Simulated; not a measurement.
Program: an electronic-structure code. Geometries: PBE0-D4/def2-TZVP. ΔE: electronic, gas phase. CCSD(T)/CBS adds triple-zeta CCSD(T) − MP2 to the extrapolated MP2 energy (def2 sets, frozen cores). This one scheme is used for every species. DFT in def2-TZVPP. B3LYP here is the variant with VWN-RPA as its local correlation; programs differ in this. Each species was taken in one conformer, which may not be the lowest.

`[NH2][AlH][CH2][SiH2]Cl` + silanol → `[SiH3]OC[SiH2]Cl` + `[NH2][AlH2]`  (substitution at a C–Al bond)

```
             level  ΔE (kcal/mol)  difference from CCSD(T)/CBS
            PBE-D4           30.9                         -1.2
          B3LYP-D4           29.5                         -2.6
            B2PLYP           30.1                         -2.0
               PBE           30.3                         -1.8
            r2SCAN           32.0                         -0.1
              PBE0           31.1                         -1.0
SCS-MP2/def2-TZVPP           30.8                         -1.3
CCSD(T)/def2-TZVPP           31.1                         -1.0
SCS-MP2/def2-QZVPP           31.4                         -0.7
      HF/CBS(def2)           26.5                         -5.6
       CCSD(T)/CBS           32.1                            0
```

Largest T1 diagnostic among the species: 0.011.

The D4 term adds +1.0 kcal/mol with B3LYP and +0.6 kcal/mol with PBE0; it sums over pairs of atoms, weighted by their polarisabilities, and B3LYP, whose exchange is more repulsive, gets the larger term. In def2-TZVPP, CCSD(T) changes the Hartree–Fock value by +4.5 kcal/mol (the triples alone add +0.5 kcal/mol) and MP2 changes it by +6.8 kcal/mol. From PBE to PBE0 (25 % exact exchange), in def2-TZVPP and without D4, ΔE moves by +0.8 kcal/mol.

CCSD(T)/CBS has its own doubt, a few kJ/mol and more with outer-core shells, so smaller differences from it don't rank the levels.

Wall times of runs on species here (6 to 12 atoms): PBE-D4/def2-TZVPP single point (4 runs), 1.1 to 3.5 s each on 2 to 4 threads; PBE0-D4/def2-TZVPP single point (4 runs), 1 to 4.9 s each on 2 to 4 threads; MP2/def2-QZVPP single point (3 runs), 4.3 to 33 s each on 2 to 4 threads; PBE0-D4/def2-TZVP vibrational analysis (2 runs), 22 to 46 s each on 2 threads; CCSD(T)/def2-TZVPP single point (4 runs), 5.5 s to 4.9 min each on 2 to 4 threads; CCSD(T)/def2-QZVPP single point, 77 s on 2 threads. They ran on Arm Neoverse V1 or Intel Xeon Platinum 8488C (where recorded). Some hosts were shared, and the program was a development build.
